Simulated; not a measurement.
Fr41+, configuration [Kr] 4d10.

Method: scalar-relativistic Kohn-Sham, LB94 model potential, spin-polarised, spherical densities, finite nucleus; Fermi nuclear charge, rms radius 5.6951 fm; computed with a radial shooting solver on a logarithmic mesh with Libxc functionals.

Energy parts (eV):
kinetic: 732478.22
electron-nucleus: -1504385.97
Hartree: 149382.90
(The LB94 potential has no energy functional, so no total or exchange-correlation energy is given.)

Orbitals (lengths in bohr, moments of r in powers of bohr; r(max) is where P^2 peaks):
orbital  occ.  eigenvalue (eV)       <r^4>      <r^2>    r(max)      <r>
1s          2        -103411.1   2.609e-07  0.0003048  0.008947  0.01478
2s          2        -20402.97  0.00003668   0.004587   0.05248  0.06214
2p          6        -17536.07  0.00003173   0.003993   0.04422  0.05710
3s          2        -6379.831    0.001262    0.02904    0.1480   0.1594
3p          6        -5568.688    0.001431    0.03038    0.1492   0.1620
3d         10        -4809.565    0.001085    0.02511    0.1217   0.1468
4s          2        -2716.357     0.02099     0.1225    0.3205   0.3300
4p          6        -2429.480     0.02605     0.1356    0.3361   0.3462
4d         10        -2133.921     0.02807     0.1382    0.3327   0.3476
5s          0        -1501.597      0.1914     0.3780    0.5929   0.5819
5p          0        -1376.853      0.2372     0.4196    0.6262   0.6119

The highest occupied level is 4d at -2133.9 eV. The density falls to 0.001 e/bohr^3 at r = 0.98 bohr. The electron density at the nucleus is 4.461e+06 e/bohr^3 (large components only). Summed over all electrons, <r^2> = 2.966 bohr^2, which gives a Langevin (diamagnetic) susceptibility term of -2.35 x 10^-6 cm^3/mol. For comparison, the ionisation energy in NIST's Atomic Spectra Database is 2119 eV (theoretical). In exact Kohn-Sham theory the highest level is minus the ionisation energy, but local and semilocal functionals leave it too shallow, through self-interaction and a potential that decays too fast; potentials with the right tail come closer.

Beside tabulated values, note that scalar-relativistic runs lack spin-orbit coupling.

Cost: the run behind this took 0.28 s of wall time on one thread (processor not recorded).
